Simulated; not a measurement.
Results of a calculation; reference values are marked as such.
Task: These are the eigenvalues of the occupied orbitals of an atom or ion with whole-number occupations (hartree). Level of theory: Dirac Kohn-Sham, exchange-only LDA, spin-unpolarised, spherical densities, point nucleus (a radial shooting solver on a logarithmic mesh with Libxc functionals).

1s1/2: -4284.982
2s1/2: -1046.898
2p1/2: -1029.925
2p3/2: -902.5248

Which element is it, and in what charge state? The configuration may be excited. Open shells, if any, fill j = l - 1/2 first.

Result: Z = 89, actinium, charge +82: Ac82+ in [He] 2s2 2p3. The list shows which subshells hold electrons but not how many an open one holds; the 1s level, -4285 hartree, gives Z - s = 92.6 by -(Z - s)^2/2, which with screening and relativity narrows Z to a few neighbours, and the depths of the outer levels then fix element, charge and occupations together.

The run behind this took 0.03 s of wall time on one thread (processor not recorded).
